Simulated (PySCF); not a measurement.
# Polarisability and C₆ of Po⁻ (polonium, charge -1)

[Xe] 4f14 5d10 6s2 6p5, 2P determinant. Computed with PySCF 2.14 in aug-cc-pVTZ-DK3, with scalar relativity by spin-free X2C-1e. Coupled (time-dependent) response in atomic units; α is the mean over directions.

```
method  mean α (bohr³)         α xx, yy, zz  C₆ (like pair)  S(−4)
  PBE0           101.0  81.58, 110.7, 110.7            1725   2906
```

S(−4) is the Cauchy moment in α(ω) = α(0) + S(−4) ω² + …

Spin-orbit coupling is absent.

α(iu) at PBE0:

```json
{"u (hartree)": "0", "α(iu) (bohr³)": "101.0"}
{"u (hartree)": "0.0500", "α(iu) (bohr³)": "94.49"}
{"u (hartree)": "0.100", "α(iu) (bohr³)": "80.61"}
{"u (hartree)": "0.200", "α(iu) (bohr³)": "54.53"}
{"u (hartree)": "0.300", "α(iu) (bohr³)": "37.53"}
{"u (hartree)": "0.500", "α(iu) (bohr³)": "20.42"}
{"u (hartree)": "0.750", "α(iu) (bohr³)": "11.72"}
{"u (hartree)": "1.00", "α(iu) (bohr³)": "7.739"}
{"u (hartree)": "1.50", "α(iu) (bohr³)": "4.254"}
{"u (hartree)": "2.00", "α(iu) (bohr³)": "2.752"}
{"u (hartree)": "3.00", "α(iu) (bohr³)": "1.446"}
{"u (hartree)": "5.00", "α(iu) (bohr³)": "0.5996"}
```

For an ion, C₆ is the dispersion term alone; charge-induced terms of lower order in 1/R come first.

The components differ because the open shell of this determinant is not spherical; for a pure term their mean is the scalar polarisability.

Spin-orbit coupling, absent here, splits the open shell strongly. The outer electron is barely bound at this level, so radii and moments hang on the diffuse functions.
